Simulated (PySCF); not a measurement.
Intended: C3H9SiTe (SMILES C[Si](C)(C)[Te]), doublet, at a GFN2-xTB geometry (all electrons, no relativity), CASSCF(5,4)/STO-3G (PySCF).

PySCF was given this input:
```python
from pyscf import gto, scf, mcscf
import numpy

mol = gto.Mole()
mol.atom = '''
    C    -0.85604793    1.44162733   -1.94837052
    Si   -0.39534557   -0.20518386   -1.10899436
    C     0.96141008   -1.06585086   -2.13234793
    C    -1.93504475   -1.32537948   -1.05177286
    Te    0.43067789    0.22352129    1.20810601
    H    -1.21864846    1.28063780   -2.95897817
    H    -1.63462397    1.95763322   -1.39497918
    H     0.00203330    2.10428125   -2.00556390
    H     1.85406422   -0.45089587   -2.19304105
    H     1.24437130   -2.01440785   -1.68641375
    H     0.62502192   -1.26300460   -3.14560900
    H    -2.31320715   -1.52627629   -2.04944929
    H    -1.70718183   -2.27887340   -0.58528325
    H    -2.73414619   -0.86200945   -0.48132584
'''
mol.basis = 'sto-3g'
mol.spin = 1
mol.verbose = 4
mol.build()

mf = scf.ROHF(mol)
mf.kernel()
mc = mcscf.CASSCF(mf, 61, 5)
mc.fix_spin_(ss=0.75)
mc.kernel()
occ = numpy.linalg.eigvalsh(mc.fcisolver.make_rdm1(mc.ci, mc.ncas, mc.nelecas))[::-1]
ss = mc.fcisolver.spin_square(mc.ci, mc.ncas, mc.nelecas)[0]
print('natural occupations', occ.round(4), ' <S^2>', round(ss, 4))
```

It wrote (shortened):

```

******** <class 'pyscf.scf.rohf.ROHF'> ********
method = ROHF
initial guess = minao
damping factor = 0
level_shift factor = 0
DIIS = <class 'pyscf.scf.diis.CDIIS'>
diis_start_cycle = 1
diis_space = 8
diis_damp = 0
SCF conv_tol = 1e-09
SCF conv_tol_grad = None
SCF max_cycles = 50
direct_scf = True
direct_scf_tol = 1e-13
num. doubly occ = 46  num. singly occ = 1
Set gradient conv threshold to 3.16228e-05
init E= -6930.04258516218
  HOMO = -0.428732300026117  LUMO = -0.0294592891913502  gap/eV = 10.86477
cycle= 1 E= -6949.82880408161  delta_E= -19.8  |g|= 0.495  |ddm|= 2.98
  HOMO = 0.00437070623923852  LUMO = 0.298740718258839  gap/eV = 8.01022
cycle= 2 E= -6950.17937953164  delta_E= -0.351  |g|= 0.487  |ddm|= 1.95
  HOMO = -0.0634944291106984  LUMO = 0.340305840326244  gap/eV = 10.98797
cycle= 3 E= -6950.27320067631  delta_E= -0.0938  |g|= 0.16  |ddm|= 0.525
  HOMO = -0.0875940994277985  LUMO = 0.313639527353528  gap/eV = 10.91812
cycle= 4 E= -6950.28557658716  delta_E= -0.0124  |g|= 0.0178  |ddm|= 0.251
  HOMO = -0.0875113278765568  LUMO = 0.313188931665166  gap/eV = 10.90361
cycle= 5 E= -6950.28578616242  delta_E= -0.00021  |g|= 0.00319  |ddm|= 0.0351
  HOMO = -0.0869313999858595  LUMO = 0.313212188843939  gap/eV = 10.88846
cycle= 6 E= -6950.28579265145  delta_E= -6.49e-06  |g|= 0.000602  |ddm|= 0.00607
  HOMO = -0.0867391505184388  LUMO = 0.313427942540012  gap/eV = 10.88910
cycle= 7 E= -6950.28579291978  delta_E= -2.68e-07  |g|= 0.000101  |ddm|= 0.00136
  HOMO = -0.0867595661985818  LUMO = 0.313409800148561  gap/eV = 10.88916
cycle= 8 E= -6950.28579292771  delta_E= -7.92e-09  |g|= 1.98e-05  |ddm|= 0.00024
  HOMO = -0.0867575897097558  LUMO = 0.313406696761095  gap/eV = 10.88902
cycle= 9 E= -6950.28579292801  delta_E= -2.99e-10  |g|= 4.94e-06  |ddm|= 4.88e-05
  HOMO = -0.0867576809153067  LUMO = 0.313407335472221  gap/eV = 10.88904
Extra cycle  E= -6950.28579292803  delta_E= -2.18e-11  |g|= 1.87e-06  |ddm|= 1.27e-05
converged SCF energy = -6950.28579292803
Traceback (most recent call last):
  File "input.py", line 30, in <module>
  File "site-packages/pyscf/mcscf/mc1step.py", line 870, in kernel
  File "site-packages/pyscf/mcscf/casci.py", line 878, in check_sanity
AssertionError
```

Q: What went wrong, and how is it mended?

A: The active space reaches past the basis. The run stops with an error: `AssertionError`. Mend: 4 orbitals.
```diff
 mf.kernel()
-mc = mcscf.CASSCF(mf, 61, 5)
+mc = mcscf.CASSCF(mf, 4, 5)
 mc.fix_spin_(ss=0.75)
```
The mended run converges to -6950.29679 Eh.
